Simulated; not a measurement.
Species: the polonium ion Po2+. Configuration: [Xe] 4f14 5d9 6s2 6p3 (not the ground configuration).

All-electron calculation, scalar-relativistic Kohn-Sham, LDA (Slater exchange, Perdew-Wang correlation), spin-polarised, spherical densities, finite nucleus; open shells are filled with parallel spins first (spin-orbit coupling, left out, can overturn this in heavy ions); Fermi nuclear charge, rms radius 5.5628 fm. Program: a radial shooting solver on a logarithmic mesh with Libxc functionals.

Energy parts (eV):
part                       energy
total                  -603322.00
kinetic                 686054.50
electron-nucleus      -1507675.33
Hartree                 228916.68
exchange-correlation    -10617.85

Orbitals (lengths in bohr, moments of r in powers of bohr):
orbital  occ.  eigenvalue (eV)      <r^2>
1s up       1        -93164.01  0.0003360
1s down     1        -93163.93  0.0003360
2s up       1        -16838.68   0.005081
2s down     1        -16838.52   0.005081
2p up       3        -14379.81   0.004361
2p down     3        -14379.65   0.004361
3s up       1        -4105.794    0.03263
3s down     1        -4105.681    0.03263
3p up       3        -3405.430    0.03398
3p down     3        -3405.309    0.03398
3d up       5        -2709.947    0.02816
3d down     5        -2709.803    0.02816
4s up       1        -973.4391     0.1548
4s down     1        -973.2388     0.1548
4p up       3        -743.8171     0.1778
4p down     3        -743.6103     0.1778
4d up       5        -484.1336     0.1981
4d down     5        -483.8977     0.1980
4f up       7        -198.8339     0.2188
4f down     7        -198.5624     0.2185
5s up       1        -196.9609     0.7287
5s down     1        -196.1171     0.7275
5p up       3        -130.9446     0.9436
5p down     3        -129.9885     0.9407
5d up       5         -57.0709      1.519
5d down     4         -55.8651      1.501
6s up       1         -37.5047      4.126
6s down     1         -35.4604      4.109
6p up       3         -23.8419      6.313
6p down     0         -21.7442      6.503

The highest occupied level is 6p up at -23.842 eV. The spin density at the nucleus is -18.054 e/bohr^3 (1s -1.586, 2s -0.818, 3s 0.178, 4s 0.650, 5s -6.772, 6s -9.707). The electron density at the nucleus is 3.473e+06 e/bohr^3 (large components only). The density falls to 0.001 e/bohr^3 at r = 4.05 bohr. Summed over all electrons, <r^2> = 54.89 bohr^2, which gives a Langevin (diamagnetic) susceptibility term of -43.5 x 10^-6 cm^3/mol.

The run behind this took 0.37 s (wall time) on one thread (processor not recorded).
